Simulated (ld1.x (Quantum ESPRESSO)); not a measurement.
technetium (Tc): excitation energies, all-electron against ultrasoft

Tc, ultrasoft, made with ld1.x (Quantum ESPRESSO) 7.5 (LDA (PZ), scalar-relativistic). Core [Ar] 3d10, reference 4s2 4p6 4d5 5s2 5p0. Waves: 4s (bound): rcut 1.65, rcutus 1.95 bohr; 5s (bound): rcut 1.65, rcutus 1.95 bohr; 4p (bound): rcut 1.65, rcutus 2.10 bohr; 5p (bound, empty): rcut 1.65, rcutus 2.10 bohr; 4d (bound): rcut 1.20, rcutus 1.45 bohr; 4d channel at 4.8 Ry: rcut 1.20, rcutus 1.45 bohr. Local part: all-electron potential smoothed inside 1.40 bohr (lloc = -1). Core correction: none. Augmentation charge: built from norm-conserving waves at rcut, not smoothed further.

Energies are relative to the spin-unpolarised reference configuration 4s2 4p6 4d5 5s2 5p0; without spin polarisation the order of configurations can differ from experiment. Spin-polarised rows fill each open shell by Hund’s rule, majority spin first.

Its overlap operator is not positive definite in a basis up to 400 Ry (lowest eigenvalue s -0.06, p -0.33), so the file is unfit for use: the generalised eigenproblem breaks down once the basis is large enough, and its test numbers describe a broken file.

```tsv
valence configuration	charge	ΔE all-electron (eV)	error AE − PS (meV)
4s2 4p6 4d5 5s1 5p0	+1	8.432	+1269
4s2 4p6 4d5 5s0 5p0	+2	23.634	+3463
4s2 4p6 4d4 5s0 5p0	+3	52.562	+3383
4s2 4p6 4d4 5s2 5p0	+1	11.801	-1774
4s2 4p6 4d6 5s1 5p0	0	-0.865	+2048
4s2 4p6 4d3 5s0 5p0	+4	94.794	+3091
4s2 4p6 4d5.5 5s1.5 5p0	0	-0.597	+1125
4s2 4p6 4d5 5s2 5p0 (spin-polarised)	0	-3.495	+364
4s2 4p6 4d5 5s1 5p0 (spin-polarised)	+1	3.832	+1373
```

Levels in the configuration 4s2 4p6 4d4 5s2 5p0:

```
level  all-electron (eV)  pseudo (eV)
   4s            -84.818      -87.509
   4p            -56.642      -59.085
   4d            -17.125      -19.079
   5s            -12.929      -11.321
```

These tests converged, but a pseudo level misses the all-electron one widely, so the file describes the atom poorly there or has found another state: 4s2 4p6 4d5 5s0 5p0: empty 5s by 2.8 eV; 4s2 4p6 4d4 5s0 5p0: empty 5s by 3.8 eV; 4s2 4p6 4d3 5s0 5p0: empty 5s by 4.8 eV.

A Bessel basis up to 400 Ry misses an occupied level by 0.09 Ry, so cutoffs and ghosts were not judged.  The potential misses its own reference levels by up to 2.1 eV, so it is not fit for use.

Run time: the calculation behind this took 2.5 s (wall time) on one thread (processor not recorded).
